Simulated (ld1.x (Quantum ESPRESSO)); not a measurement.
Np (Z = 93): PAW pseudisation with PBE, scalar-relativistic reference atom.

ld1.x (Quantum ESPRESSO) 7.5 input, shortened:

```
&input
   title='Np', zed=93., rel=1, dft='PBE', iswitch=3,
   config='[Rn] 5f3.5 6d1.5 7s2 7p0'
 /
 &inputp
   pseudotype=3, lpaw=.true., tm=.true., lloc=-1, rcloc=2.65,
   nlcc=.true., new_core_ps=.true., rcore=0.60,
   which_augfun='PSQ', rmatch_augfun_nc=.true.
 /
8
6S  1  0   2.00   0.00  1.80  1.85  0.0
7S  2  0   2.00   0.00  1.80  1.85  0.0
6P  2  1   6.00   0.00  2.30  2.95  0.0
7P  3  1   0.00   0.00  2.30  2.95  0.0
6D  3  2   1.50   0.00  1.85  2.45  0.0
6D  3  2   0.00   3.70  1.85  2.45  0.0
5F  4  3   3.50   0.00  0.95  1.10  0.0
5F  4  3   0.00  -0.10  0.95  1.10  0.0
 &test
   configts(1)='5f3.5 6s2 6p6 6d1.5 7s2 7p0'
 /
```

All-electron outer shells of the reference configuration (PBE, scalar-relativistic, ld1.x):

```
shell  level (eV)  outermost node (bohr)  outermost maximum (bohr)
   5p     -219.66                   0.40                      0.69
   5d     -106.83                   0.42                      0.78
   6s      -51.40                   0.76                      1.31
   6p      -25.07                   0.87                      1.58
   5f       -5.85                   0.43                      1.00
   7s       -4.50                   1.70                      3.38
   6d       -2.67                   1.04                      2.29
   7p       -1.18                   2.15                      4.79
```

Question: Does the generator finish with these settings?

Answer: Yes, a potential is produced and its reference levels are reproduced.

Question: Is the overlap operator S = 1 + Σ q|β⟩⟨β| positive definite (Bessel basis up to 400 Ry)?

Answer: No: its lowest eigenvalue is -168.220, in the s channel, so the generalised eigenproblem breaks down once the basis is large enough.

Test run stopped at test 1 of 7 (negative rho).

The ghost test of this file was not conclusive. Its overlap operator is not positive definite in a basis up to 400 Ry (lowest eigenvalue s -168.22, p -0.20), so the file is unfit for use: the generalised eigenproblem breaks down once the basis is large enough, and its test numbers describe a broken file.

The run behind this needed 1.9 s of wall time on one thread (processor not recorded).
